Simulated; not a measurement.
Consider the ligand exchange at a B–O bond: `FBOC(F)(F)F` + `O[SiH2]S` → `O[SiH2]SBF` + `OC(F)(F)F`.

Computed with an electronic-structure code on PBE0-D4/def2-TZVP structures; ΔE is electronic, products minus reactants. CCSD(T)/CBS is the MP2 limit (def2-TZVPP, def2-QZVPP) plus CCSD(T) − MP2 in def2-TZVPP, frozen cores. DFT in def2-TZVPP. Each species was taken in one conformer, which may not be the lowest.

`FBOC(F)(F)F`:

```xyz
8

F     1.320   -0.383   -2.147
B     0.971   -0.015   -0.938
O    -0.302   -0.351   -0.564
C    -0.795   -0.035    0.654
F    -2.035   -0.480    0.737
F    -0.080   -0.590    1.632
F    -0.803    1.282    0.854
H     1.723    0.572   -0.228
```

`O[SiH2]S`:

Cartesian coordinates in Å:
```
O -0.507 1.242 -0.677
Si 0.087 0.237 0.477
S 0.653 -1.678 -0.273
H 0.018 1.358 -1.471
H 1.345 0.742 1.082
H -0.999 0.133 1.474
H -0.598 -2.034 -0.613
```

`O[SiH2]SBF`:

Cartesian coordinates in Å:
```
O -1.256 0.807 1.217
Si 0.250 0.167 1.123
S 1.177 0.503 -0.786
B 0.181 -0.652 -1.747
F 0.397 -0.732 -3.047
H -1.362 1.744 1.044
H 0.080 -1.279 1.368
H 1.187 0.793 2.087
H -0.655 -1.352 -1.258
```

`OC(F)(F)F`:

Cartesian coordinates in Å:
```
O 0.184 0.324 1.025
C -0.092 0.101 -0.268
F 0.976 -0.339 -0.947
F -0.500 1.232 -0.811
F -1.052 -0.821 -0.429
H 0.484 -0.497 1.430
```

CCSD(T)/CBS gives +53.5 kJ/mol.

**Question.** Another level gave +42.5 kJ/mol. Which?
A. CCSD/def2-TZVPP
B. HF/def2-TZVPP
C. PBE0/def2-TZVPP
D. PBE-D4/def2-TZVPP

**Answer.** D. PBE-D4 42.5, PBE0 47.8, CCSD/def2-TZVPP 58.5, HF/def2-TZVPP 71.0 kJ/mol.

Largest T1 diagnostic among the species: 0.013.

From PBE to PBE0 (25 % exact exchange), in def2-TZVPP and without D4, ΔE moves by +3.8 kJ/mol. In def2-TZVPP, CCSD(T) changes the Hartree–Fock value by −15.9 kJ/mol (the triples alone add −3.4 kJ/mol) and MP2 changes it by −20.3 kJ/mol.

CCSD(T)/CBS has its own doubt, a few kJ/mol and more with outer-core shells, so smaller differences from it don't rank the levels.

Wall times of runs on species here (6 to 9 atoms): PBE-D4/def2-TZVPP single point (4 runs), 1.4 to 3.9 s each; PBE0-D4/def2-TZVPP single point (4 runs), 1.6 to 4.7 s each; MP2/def2-QZVPP single point (4 runs), 11 to 23 s each; PBE0-D4/def2-TZVP relaxation (4 runs), 16 to 34 s each; CCSD(T)/def2-TZVPP single point (4 runs), 26 s to 2 min each; PBE0-D4/def2-TZVP vibrational analysis (3 runs), 60 s to 1.9 min each. They ran on 2 to 4 threads of various AMD EPYC and Intel Xeon processors (where recorded). Some hosts were shared, and the program was a development build.
